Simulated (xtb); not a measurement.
Someone meant to run xtb 6.7.1 with GFN2-xTB on H4P2, triplet, at a GFN2-xTB geometry (a higher spin typed on purpose: for a closed-shell molecule this is an excited state), atoms displaced at random by about 0.06 Å a coordinate.

xtb was given this input:
```
$ xtb mol.xyz --gfn 2 --chrg 0 --uhf 2 --opt --iterations 3 --json

# file mol.xyz
6

P     -1.23034232    -0.18310756     0.29477096
P      1.17815663     0.22185890    -0.22292114
H     -1.63200361     1.07224768    -0.19351220
H     -1.41939365    -0.84860467    -0.83154016
H      1.51707481    -0.79726944     0.48171359
H      2.46313360     0.40740332    -0.77467069
```

The log (banner, timings and long lists left out):

```
 iter      E             dE          RMSdq      gap      omega  full diag
   1     -7.0044082 -0.700441E+01  0.713E+00    3.47       0.0  T
   2     -7.0066187 -0.221049E-02  0.452E+00    3.45       1.0  T
   3     -7.0072448 -0.626125E-03  0.695E-01    3.47       1.0  T

   *** convergence criteria cannot be satisfied within 3 iterations ***

         #    Occupation            Energy/Eh            Energy/eV
      -------------------------------------------------------------
         1        2.0000           -0.6720733             -18.2880
         2        2.0000           -0.6453127             -17.5599
         3        2.0000           -0.4809419             -13.0871
         4        2.0000           -0.4678103             -12.7298
         5        2.0000           -0.4518504             -12.2955
         6        2.0000           -0.4190569             -11.4031
         7        1.0000           -0.3666710              -9.9776
         8        1.0000           -0.3154066              -8.5826 (HOMO)
ERROR STOP

Error termination. Backtrace:
         9                         -0.1877258              -5.1083 (LUMO)
        10                         -0.1590886              -4.3290
        11                         -0.1083704              -2.9489
        12                         -0.0634793              -1.7274
        13                         -0.0560300              -1.5247
       ...                                ...                  ...
        22                          1.4384557              39.1424
      -------------------------------------------------------------
                  HL-Gap            0.1276808 Eh            3.4744 eV
             Fermi-level           -0.3222151 Eh           -8.7679 eV

 transition dipole moment (au) for excitation:           7           8
     X       Y       Z
  -0.5030   0.0471   0.2365  total (au/Debye):    0.558   1.418
 dE (eV)             :    1.395
 oscillator strength :  0.15040E-01

########################################################################
[ERROR] Program stopped due to fatal error
-3- Single point calculation terminated
-2- xtb_calculator_singlepoint: Electronic structure method terminated
-1- scf: Self consistent charge iterator did not converge
########################################################################

abnormal termination of xtb
```

**Question.** What went wrong, and how is it mended?

**Answer.** --iterations 3 is too few SCF cycles. The run doesn't converge: `-1- scf: Self consistent charge iterator did not converge`. Mend: leave the default.
```diff
-$ xtb mol.xyz --gfn 2 --chrg 0 --uhf 2 --opt --iterations 3 --json
+$ xtb mol.xyz --gfn 2 --chrg 0 --uhf 2 --opt --json
```
The mended run converges to -6.96143 Eh.
